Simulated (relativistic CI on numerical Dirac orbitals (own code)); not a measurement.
**Radial parameters of Sg42+**

Calculated at this level of theory: Dirac-Coulomb-Breit CI, orbitals from a KLI potential per configuration, model QED (radiative potential, 1s self-energy scaled to tabulated hydrogen-like ionisation energies), unscaled Slater integrals (own radial code, finite nucleus).

Slater integrals F^k, G^k are unscaled and averaged over j, outside the closed core [Kr] 4d10; ζ comes from projecting the Hamiltonian with its Breit term on Σ l·s of the shell.

- 4f14 5s2 5p2: F^2(5p,5p) = 202210, ζ(5p) = 1.0004e+06 cm⁻¹; <r>(5p) = 0.5114, <r^2>(5p) = 0.2935 (bohr units).
- 4f14 5s 5p3: F^2(5p,5p) = 202250, G^1(5s,5p) = 254400, ζ(5p) = 997680 cm⁻¹; <r>(5s) = 0.4697, <r^2>(5s) = 0.2464, <r>(5p) = 0.5112, <r^2>(5p) = 0.2933 (bohr units).
- 4f14 5s2 5p 5d: ζ(5p) = 1.0017e+06, F^2(5p,5d) = 192680, G^1(5p,5d) = 237720, G^3(5p,5d) = 152360, ζ(5d) = 104610 cm⁻¹; <r>(5p) = 0.5114, <r^2>(5p) = 0.2935, <r>(5d) = 0.5479, <r^2>(5d) = 0.3382 (bohr units).

Averages of the first 10 configurations, taken without configuration mixing, which lowers the lowest level and can move excited configurations by several eV; other configurations of the list can lie among them:

| Configuration | Parity | States | Average energy above the lowest level (eV) |
| --- | --- | --- | --- |
| 4f14 5s2 5p2 | even | 15 | 247.2 |
| 4f14 5s 5p3 | odd | 40 | 471.0 |
| 4f14 5s2 5p 5d | odd | 60 | 483.0 |
| 4f14 5p4 | even | 15 | 703.7 |
| 4f14 5s2 5d2 | even | 45 | 721.4 |
| 4f14 5s2 5p 5f | even | 84 | 687.0 |
| 4f14 5s 5p2 5d | even | 300 | 703.0 |
| 4f14 5s2 5p 5g | odd | 108 | 867.5 |
| 4f14 5s2 5f2 | even | 91 | 1127.4 |
| 4f14 5s 5p2 5f | odd | 420 | 907.6 |

Time and hardware: the run behind this took 0.97 s of wall time on one thread (processor not recorded).
